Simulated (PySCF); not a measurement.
## Distorted geometries of [Pb(CCH)2]2+

[Pb(CCH)2]2+ (singlet). PySCF 2.14.0, RKS BP86, Pb def2-SVP with ECP60, C def2-SVP, H def2-SVP; non-relativistic Hamiltonian with scalar-relativistic core potentials where named; density fitting; no spin-orbit coupling. Relaxed geometry:

```xyz
7

Pb    0.0000    0.0000    0.0000
C     0.0000    0.0000    1.9975
C     0.0000    0.0000    3.2338
H     0.0000    0.0000    4.3343
C     0.0000    0.0000   -1.9975
C     0.0000    0.0000   -3.2338
H     0.0000    0.0000   -4.3343
```

Task: Order these distorted geometries by energy above the relaxed one, lowest first.
A.
```xyz
7

Pb    0.0407    0.0109    0.0467
C    -0.0266    0.0058    1.9862
C    -0.0031   -0.0037    3.2693
H     0.0235    0.0213    4.2765
C    -0.0242   -0.0114   -1.9941
C    -0.0396    0.0067   -3.2372
H     0.0293   -0.0296   -4.3475
```
B.
```xyz
7

Pb    0.0949   -0.0839    0.0356
C    -0.1712    0.1846    1.9902
C     0.1263    0.0117    3.0464
H     0.0595    0.0060    4.4541
C    -0.1954    0.0967   -1.8820
C     0.0272    0.0175   -3.1982
H     0.0587   -0.2327   -4.4461
```
C.
```xyz
7

Pb   -0.0299    0.0340   -0.0085
C     0.0655    0.1033    1.9331
C     0.1111   -0.0757    3.2292
H     0.0224    0.0532    4.3516
C     0.0121    0.0220   -1.8846
C    -0.1474   -0.0678   -3.2935
H    -0.0338   -0.0689   -4.3273
```

Result: A (0.36 eV), C (1.71 eV), B (3.08 eV).

Task: Which forces (eV/Å) act in the one that lies 0.36 eV up?

Result: 
```
Pb  -0.16 -0.03 -2.51
C    0.07 -0.06  5.36
C   -0.09  0.04 -8.13
H    0.05  0.04  4.28
C    0.01  0.08  0.34
C    0.30 -0.14  0.25
H   -0.18  0.08  0.40
```
Forces carry noise of the integration grid, about 0.01 to 0.03 eV/Å.

Time and hardware: 4 timed runs behind this (inputs of 7 atoms) took 3 to 15 s of wall time each, on 2 threads of Arm Neoverse V1. The hosts were shared with other jobs.
